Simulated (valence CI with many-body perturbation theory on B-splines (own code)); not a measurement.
Results of a calculation; reference values are marked as such.
**Cm²³⁺: what the settings do**

Level of theory: configuration interaction combined with many-body perturbation theory (CI+MBPT): five valence electrons over a frozen Dirac-Fock core [Xe] 4f14, a basis of 6 s, 6 p, 5 d, 5 f, 1 g functions for each j, with the one-electron correlation potential Σ1, the two-electron term Σ2, the three-electron term Σ3, Breit, model QED; selected CI, second order for the rest, scaled by the run's own slope (own B-spline code, finite nucleus).

No measured levels were compared; by estimate terms of the open shell hold to 2 to 4 % of their energy, and close levels can change places. Only levels of the ground parity were solved; by the run's estimate the other parity begins above the list, which can be wrong where configurations are misplaced.

The reference run has the lowest level (5d3/2^4 5d5/2) J=5/2 and an ionisation energy of 612.084 eV. Its largest variational space holds 10000 state functions.

Levels are named by their leading jj configuration (3d3/2^4 stands for four electrons in 3d with j = 3/2), which in mixed levels can hold well under half, so a name can repeat and another be missing. Letters in brackets count levels of one name in rising energy.

Changed runs:
A. shift of the energy in Σ1 (hartree) 0 → -6.533; core polarisation of operators on → off
B. highest l in the core sums 6 → 5; factor on the speed of light 1 → 100; QED terms on → off
C. lowest core n in screening and Σ2 4 → 4
D. logarithmic knot step 0.27 → 0.8 (bad on purpose)

Excitation energies of the reference run in cm⁻¹, and shifts in cm⁻¹:

```
                      Level  Reference       A  C       D
(5d3/2^3 5d5/2^2) J=5/2 [a]      84734   +1083  0   +2743
(5d3/2^3 5d5/2^2) J=7/2 [a]     107781   +1041  0   +2770
(5d3/2^3 5d5/2^2) J=3/2 [a]     110397   +1040  0   +2763
   (5d3/2^3 5d5/2^2) J=11/2     113420   +1048  0   +2850
    (5d3/2^3 5d5/2^2) J=9/2     120781   +1056  0   +2887
(5d3/2^3 5d5/2^2) J=5/2 [b]     126174   +1072  0   +2919
    (5d3/2^3 5d5/2^2) J=1/2     131356   +1102  0   +2910
(5d3/2^3 5d5/2^2) J=7/2 [b]     135167   +1030  0   +2879
(5d3/2^3 5d5/2^2) J=3/2 [b]     164516   +1100  0   +3233
(5d3/2^2 5d5/2^3) J=5/2 [a]     191892   +2085  0   +5471
(5d3/2^2 5d5/2^3) J=7/2 [a]     207431   +2123  0   +5586
   (5d3/2^2 5d5/2^3) J=11/2     211335   +2126  0   +5637
     Ionisation energy (eV)    612.084  -1.291  0  +0.511
```

No effect on these energies: C.

Run B ends with another lowest level, (5d3/2^2 5d5/2^3) J=5/2, and an ionisation energy of 625.751 eV.

Timing: 5 timed runs behind this took 67 to 90 s of wall time each (median 84 s), on one thread of Arm Neoverse V2. The hosts were shared, so the times are rough.
